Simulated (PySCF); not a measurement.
Results of a calculation; reference values are marked as such.
## Si2GeH8NO2

The system: Si2GeH8NO2, a small molecule (built as: Ge site whose three back bonds go to OSiH3, OSiH3, H; end group NH); neutral, doublet. The structure, one conformer, was relaxed in the gas phase by PBE0-D3(BJ)/def2-SVP. No frequency run checks that it is a minimum.

SMILES: [NH][GeH]([O][SiH3])[O][SiH3]

```xyz
14

Ge   -0.792    0.232    1.280
O     0.854   -0.391    1.318
Si    2.217   -0.164    0.386
O    -1.667   -0.493   -0.061
Si   -1.401   -0.770   -1.682
N    -0.601    2.026    0.842
H    -1.489   -0.186    2.574
H     3.081   -1.369    0.544
H     1.851   -0.004   -1.055
H     2.970    1.045    0.835
H    -2.708   -1.139   -2.295
H    -0.860    0.451   -2.353
H    -0.432   -1.891   -1.868
H    -1.029    2.641    1.549
```
(Å; atoms numbered from 1)

EPR values by unrestricted B3LYP, IGLO-III on N O Si, def2-TZVP-core on Ge, pcH-1 on H (-core: s and p functions uncontracted, three tight s functions added).

Problem. Predict g and the largest hyperfine couplings. Where does the spin sit?

Solution. g = 2.0002, 2.0025, 2.0081. The spin sits on N6 (103 %, bonded to 1 Ge + 1 H) by Mulliken populations.
```json
{"atom": "H14", "isotope": "1H", "isotropic (MHz)": "-58.6", "dipolar, principal values (MHz)": "-52.0, -8.5, 60.4"}
{"atom": "N6", "isotope": "14N", "isotropic (MHz)": "26.8", "dipolar, principal values (MHz)": "-42.7, -41.1, 83.7"}
{"atom": "Ge1", "isotope": "73Ge", "isotropic (MHz)": "16.6", "dipolar, principal values (MHz)": "-1.2, -0.4, 1.6"}
{"atom": "O4", "isotope": "17O", "isotropic (MHz)": "-7.1", "dipolar, principal values (MHz)": "-7.2, 3.5, 3.7"}
{"atom": "H7", "isotope": "1H", "isotropic (MHz)": "-10.7", "dipolar, principal values (MHz)": "-3.1, -2.6, 5.7"}
{"atom": "O2", "isotope": "17O", "isotropic (MHz)": "-4.6", "dipolar, principal values (MHz)": "-8.7, 4.3, 4.4"}
```

Problem. How do the isotropic couplings move with BHandHLYP?

Solution. H14 -58.6 to -67.5 MHz, N6 26.8 to 36.3 MHz, Ge1 16.6 to 18.8 MHz, O4 -7.1 to -7.4 MHz.

Hyperfine couplings lack scalar relativity, which matters from Cu on.

Timing: of two timed runs behind this (inputs of 14 atoms), the shorter took 4.2 min of wall time and the longer 4.3 min, on one thread of Intel Xeon Platinum 8259CL. The hosts were shared with other jobs.
